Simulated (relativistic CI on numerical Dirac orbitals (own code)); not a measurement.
# Calculated levels, Lr¹⁰⁰⁺

These numbers are calculated, not measured: Dirac-Coulomb-Breit CI, orbitals from a KLI potential per configuration, QED by a radiative potential, unscaled Slater integrals (own radial code, finite nucleus).

Configurations in the expansion (outside the closed core 1s2): 2s, 2p, 3s, 3p, 3d, 4s, 4p, 4d, 4f, 5s, 5p, 5d, 5f, 5g. Levels of other configurations are missing.

The lowest level is 2s ²S1/2, with 100 % of that term; Hund's rules for 2s give ²S with J = 1/2, in agreement.

```
No.  Configuration  Term    J   E (eV)    %  Lifetime (s)  jj configuration (%)
  1             2s    ²S  1/2      0.0  100                            2s (100)
  2             2p   ²P°  1/2    330.7  100      5.43e-11           2p1/2 (100)
  3             2p   ²P°  3/2   7736.9  100      3.04e-15           2p3/2 (100)
  4             3s    ²S  1/2  25237.9  100      5.44e-16              3s (100)
  5             3p   ²P°  1/2  25318.6  100      2.63e-16           3p1/2 (100)
  6             3p   ²P°  3/2  27534.9  100      6.65e-16           3p3/2 (100)
  7             3d    ²D  3/2  27542.8  100      1.22e-16           3d3/2 (100)
  8             3d    ²D  5/2  28057.6  100      1.49e-16           3d5/2 (100)
  9             4s    ²S  1/2  33692.1  100      8.54e-16              4s (100)
 10             4p   ²P°  1/2  33723.2  100      4.66e-16           4p1/2 (100)
 11             4p   ²P°  3/2  34643.0  100      1.02e-15           4p3/2 (100)
 12             4d    ²D  3/2  34646.7  100      2.75e-16           4d3/2 (100)
 13             4f   ²F°  5/2  34866.0  100      6.27e-16           4f5/2 (100)
 14             4d    ²D  5/2  34866.4  100      3.43e-16           4d5/2 (100)
 15             4f   ²F°  7/2  34968.9  100      6.71e-16           4f7/2 (100)
 16             5s    ²S  1/2  37459.3  100      1.42e-15              5s (100)
 17             5p   ²P°  1/2  37474.4  100      8.19e-16           5p1/2 (100)
 18             5p   ²P°  3/2  37937.7  100      1.66e-15           5p3/2 (100)
 19             5d    ²D  3/2  37939.7  100      5.26e-16           5d3/2 (100)
 20             5f   ²F°  5/2  38052.1  100      1.19e-15           5f5/2 (100)
 21             5d    ²D  5/2  38052.3  100      6.57e-16           5d5/2 (100)
 22             5g    ²G  7/2  38105.0  100      2.13e-15           5g7/2 (100)
 23             5f   ²F°  7/2  38105.1  100      1.28e-15           5f7/2 (100)
 24             5g    ²G  9/2  38136.0  100      2.20e-15           5g9/2 (100)
```

Energies count from the lowest computed level; ° marks odd parity; lifetimes are radiative, by E1, M1, E2, M2 decay to levels of this space only. Filled j subshells are mostly left out of the jj labels.

The mean weight of the leading LS term, summed over parents, in these 24 levels is 100 %, and that of the leading jj configuration (from the same eigenvectors) 100 %.

At this charge energies of transitions that change n are usually good to better than 1 %, and those within a shell (Δn = 0) to a few per cent.

Timing: the run behind this took 0.64 s on one thread (processor not recorded).
